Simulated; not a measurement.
Reactions of Ge₄H₁₂Si, SMILES `[GeH3][GeH2][SiH2][GeH2][GeH3]`.

Isolated molecules relaxed with PBE0-D4/def2-TZVP; ΔE leaves out vibrations. CBS: MP2 limit from def2 TZ/QZ plus the TZ coupled-cluster correction, frozen cores. Functionals use def2-TZVPP. Elements past krypton have def2 core potentials. For As, Ge, Te outer-core shells are correlated without core-valence functions, which leaves a few kJ/mol of doubt a bond. Scalar relativity is left out up to krypton. Each species was taken in one conformer, which may not be the lowest.

```json
{"reaction": "`[GeH3][GeH2][SiH2][GeH2][GeH3]` + `NB(O)F` → `OB(F)[NH][GeH3]` + `[GeH3][SiH2][GeH2][GeH3]`", "r2SCAN-D4 (kJ/mol)": "30", "B2PLYP (kJ/mol)": "22", "CCSD(T)/CBS(def2) (kJ/mol)": "28"}
{"reaction": "`[GeH3][GeH2][SiH2][GeH2][GeH3]` + `BO[SiH2][GeH3]` → `B[O][GeH3]` + `[GeH3][SiH2][GeH2][SiH2][GeH2][GeH3]`", "r2SCAN-D4 (kJ/mol)": "59", "B2PLYP (kJ/mol)": "63", "CCSD(T)/CBS(def2) (kJ/mol)": "60"}
{"reaction": "`[GeH3][GeH2][SiH2][GeH2][GeH3]` + `CO[SiH](C)F` → `CO[Si](C)(F)[GeH3]` + `[GeH3][SiH2][GeH2][GeH3]`", "r2SCAN-D4 (kJ/mol)": "29", "B2PLYP (kJ/mol)": "33", "CCSD(T)/CBS(def2) (kJ/mol)": "34"}
{"reaction": "`[GeH3][GeH2][SiH2][GeH2][GeH3]` + `NCS` → `SC[NH][GeH3]` + `[GeH3][SiH2][GeH2][GeH3]`", "r2SCAN-D4 (kJ/mol)": "29", "B2PLYP (kJ/mol)": "25", "CCSD(T)/CBS(def2) (kJ/mol)": "30"}
{"reaction": "`[GeH3][GeH2][SiH2][GeH2][GeH3]` + H₂Te → `[GeH3][TeH]` + `[GeH3][SiH2][GeH2][GeH3]`", "r2SCAN-D4 (kJ/mol)": "-25", "B2PLYP (kJ/mol)": "-29", "CCSD(T)/CBS(def2) (kJ/mol)": "-23"}
{"reaction": "`[GeH3][GeH2][SiH2][GeH2][GeH3]` + `OPO` → `O[P](O)[GeH3]` + `[GeH3][SiH2][GeH2][GeH3]`", "r2SCAN-D4 (kJ/mol)": "31", "B2PLYP (kJ/mol)": "34", "CCSD(T)/CBS(def2) (kJ/mol)": "39"}
{"reaction": "`[GeH3][GeH2][SiH2][GeH2][GeH3]` + `S[SiH2][GeH3]` → `[GeH3][SiH2][GeH2][SiH2][GeH2][GeH3]` + `[SH][GeH3]`", "r2SCAN-D4 (kJ/mol)": "19", "B2PLYP (kJ/mol)": "22", "CCSD(T)/CBS(def2) (kJ/mol)": "19"}
{"reaction": "`[GeH3][GeH2][SiH2][GeH2][GeH3]` + `O[AsH2]` → `O[AsH][GeH3]` + `[GeH3][SiH2][GeH2][GeH3]`", "r2SCAN-D4 (kJ/mol)": "4", "B2PLYP (kJ/mol)": "2", "CCSD(T)/CBS(def2) (kJ/mol)": "10"}
{"reaction": "`[GeH3][GeH2][SiH2][GeH2][GeH3]` + `[SiH3]C1CO1` → `[GeH3][CH]1CO1` + `[SiH3][GeH2][SiH2][GeH2][GeH3]`", "r2SCAN-D4 (kJ/mol)": "25", "B2PLYP (kJ/mol)": "27", "CCSD(T)/CBS(def2) (kJ/mol)": "25"}
{"reaction": "`[GeH3][GeH2][SiH2][GeH2][GeH3]` + `[OH][GeH2][OH]` → `[OH][GeH]([OH])[GeH3]` + `[GeH3][SiH2][GeH2][GeH3]`", "r2SCAN-D4 (kJ/mol)": "11", "B2PLYP (kJ/mol)": "9", "CCSD(T)/CBS(def2) (kJ/mol)": "14"}
```

Largest T1 diagnostic: 0.014, for `O[P](O)[GeH3]`.

Wall times of runs on species here (3 to 20 atoms): PBE0-D4/def2-TZVPP single point (24 runs), 0.25 to 13 s each on 2 to 6 threads, plus one NVIDIA H100 GPU for 5 of the runs; r2SCAN-D4/def2-TZVPP single point (24 runs), 0.6 to 17 s each on 2 to 6 threads, plus one NVIDIA H100 GPU for 5 of the runs; PBE0-D4/def2-TZVP relaxation (24 runs), 1.4 to 76 s each on 2 to 6 threads, plus one NVIDIA H100 GPU for 6 of the runs; CCSD(T)/def2-TZVPP single point (24 runs), 0.75 s to 4 min each on 2 to 6 threads, plus one NVIDIA H100 GPU for 6 of the runs; PBE0-D4/def2-TZVP vibrational analysis (16 runs), 1.5 s to 5.2 min each on 2 to 4 threads, plus one NVIDIA H100 GPU for 2 of the runs. They ran on various AMD EPYC, Arm Neoverse and Intel Xeon processors (where recorded). Some hosts and some GPUs were shared, so the times are rough. The program was a development build.
